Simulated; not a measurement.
`O=CO[SiH2]CO` at its PBE0-D4/def2-TZVP geometry, where that method's forces vanish. The species carries charge 0 and has multiplicity 1.

```xyz
12

O     0.2974    2.2643   -0.3223
C     0.4348    2.0693    0.8526
O     0.0656    0.9618    1.4830
Si   -0.7339   -0.2675    0.6157
C     0.3405   -0.9191   -0.7816
O    -0.2288   -2.1663   -1.1548
H     0.8888    2.7919    1.5462
H    -0.9448   -1.3070    1.6455
H    -2.0252    0.2635    0.1237
H     1.3796   -1.0272   -0.4388
H     0.3382   -0.1952   -1.6043
H     0.1880   -2.4686   -1.9648
```

What forces (eV/Å) does ωB97M-V/def2-TZVPP give on these atoms? (Estimate.)

The program gave:
```
O1  -0.033 -0.032 -0.130
C2   0.155  0.291  0.145
O3  -0.044 -0.173  0.100
Si4 -0.175 -0.137 -0.014
C5   0.155  0.349  0.102
O6  -0.067 -0.230 -0.127
H7  -0.045 -0.060 -0.087
H8   0.025  0.116 -0.127
H9   0.151 -0.061  0.051
H10 -0.087  0.007 -0.034
H11  0.003 -0.071  0.065
H12 -0.040  0.002  0.056
```

Wall-clock times of runs on this molecule (12 atoms): PBE0-D4/def2-TZVPP single point, 3.2 s; wB97M-V/def2-TZVPP single point, 13 s; PBE0-D4/def2-TZVP relaxation, 38 s. They ran on 4 threads of Arm Neoverse V2. The hosts were shared, so the times are rough. The program was a development build.
